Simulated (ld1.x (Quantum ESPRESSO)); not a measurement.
An odd input for ld1.x (Quantum ESPRESSO) 7.5 (U)

Command:

```bash
ld1.x < U.in > U.out
```

Input:

```
&input
   title='U', zed=92., rel=1, dft='PBESOL', iswitch=3,
   config='[Rn] 5f3 6d1 7s2 7p0',
   nld=4, rlderiv=3.60, eminld=-6.0, emaxld=5.0, deld=0.02
 /
 &inputp
   pseudotype=2, tm=.true., lloc=1,
   nlcc=.true., new_core_ps=.true., rcore=1.40,
   file_pseudopw='U.pp', file_wfcaegen='ae.wfc', file_wfcncgen='nc.wfc'
 /
4
6S  1  0   2.00   0.00  1.40  1.40  0.0
6D  3  2   1.00   0.00  3.30  3.30  0.0
5F  4  3   3.00   0.00  1.90  1.90  0.0
6P  2  1   6.00   0.00  2.15  2.15  0.0
 &test
   configts(1)='5f3 6s2 6p6 6d1 7s2 7p0'
 /
```

This is an input that runs to its end, with one change: pseudotype changed from 1 to 2. The unchanged file is no sound one. ld1.x takes every shell without a wave as core, so the model core holds the 7s electrons as well and exchange and correlation see them twice. This cancels in the reference configuration, but the file is broken for other ones, and its errors say nothing about a proper core correction.

How does the run end?

The program runs through. The occupied levels of the test differ from the all-electron ones by at most 0.01685 Ry (unchanged input: 0.00579 Ry).

```

     Etot =  -55944.455508 Ry,  -27972.227754 Ha, -761163.093579 eV
     Etotps =  -141.098415 Ry,     -70.549208 Ha,   -1919.741741 eV

     Ekin =      46.482399 Ry,      23.241200 Ha,     632.425260 eV
     Encl =    -198.050672 Ry,     -99.025336 Ha,   -2694.616673 eV
     Ehrt =      87.280147 Ry,      43.640073 Ha,    1187.506893 eV
     Ecxc =     -53.869478 Ry,     -26.934739 Ha,    -732.931580 eV
     (Ecc =     -37.421567 Ry,     -18.710784 Ha,    -509.146362 eV)
     Epseu=     -22.940811 Ry,     -11.470406 Ha,    -312.125641 eV

     ---------------------- End of pseudopotential test ----------------------
```

Timing: of two timed runs behind this, the shorter took 1.8 s of wall time and the longer 9.8 s, on one thread (processor not recorded).
